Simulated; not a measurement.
Reactions of CH₆AlBSe (`C[Se][BH][AlH2]`).

Gas-phase electronic energies from the program, PBE0-D4/def2-TZVP geometries. CCSD(T)/CBS is the MP2 limit (def2-TZVPP, def2-QZVPP) plus CCSD(T) − MP2 in def2-TZVPP, frozen cores. This one scheme is used for every species. DFT in def2-TZVPP. For As, Se outer-core shells are correlated without core-valence functions, which leaves a few kJ/mol of doubt a bond. Scalar relativity is left out up to krypton. Each species was taken in one conformer, which may not be the lowest.

```csv
reaction,r2SCAN-D4 (kcal/mol),ωB97M-V (kcal/mol),MP2/CBS(def2) (kcal/mol),CCSD(T)/CBS(def2) (kcal/mol)
`C[Se][BH][AlH2]` + `CBF` → `C[Se]B(C)F` + `[BH2][AlH2]`,11.1,10.2,11.2,10.9
`C[Se][BH][AlH2]` + H₂Se → `[AlH2][SeH]` + `B[Se]C`,-35.0,-35.3,-37.6,-35.2
`C[Se][BH][AlH2]` + H₂ → `B[Se]C` + `[AlH3]`,-6.6,-9.2,-7.9,-7.7
`C[Se][BH][AlH2]` + PH₃ → `C[Se]P` + `[BH2][AlH2]`,23.9,22.1,23.0,23.1
`C[Se][BH][AlH2]` + HCl → `[AlH2][BH]Cl` + `C[SeH]`,4.8,2.9,5.3,4.8
`C[Se][BH][AlH2]` + H–F → `C[Se]BF` + `[AlH3]`,-33.2,-34.6,-31.6,-30.9
`C[Se][BH][AlH2]` + `CF` → `C[Se]BCF` + `[AlH3]`,-1.1,-3.0,-1.8,-0.9
`C[Se][BH][AlH2]` + `[AsH3]` → `C[Se][AsH2]` + `[BH2][AlH2]`,20.8,18.8,19.8,19.9
`C[Se][BH][AlH2]` + `O[SiH3]` → `[AlH2][BH]O[SiH3]` + `C[SeH]`,-2.0,-4.9,-1.4,-2.7
`C[Se][BH][AlH2]` + `OB1CC1` → `[AlH2][O]B1CC1` + `B[Se]C`,-38.5,-39.3,-41.0,-38.9
```

Largest T1 diagnostic: 0.014, for `C[Se][BH][AlH2]`.

Wall-clock times of runs on species here (2 to 11 atoms): PBE0-D4/def2-TZVPP single point (24 runs), 0.05 to 6 s each; PBE0-D4/def2-TZVP vibrational analysis (21 runs), 0.15 s to 5.4 min each. They ran on 2 to 4 threads of various AMD EPYC, Arm Neoverse and Intel Xeon processors (where recorded). Some hosts were shared, so the times are rough. The program was a development build.
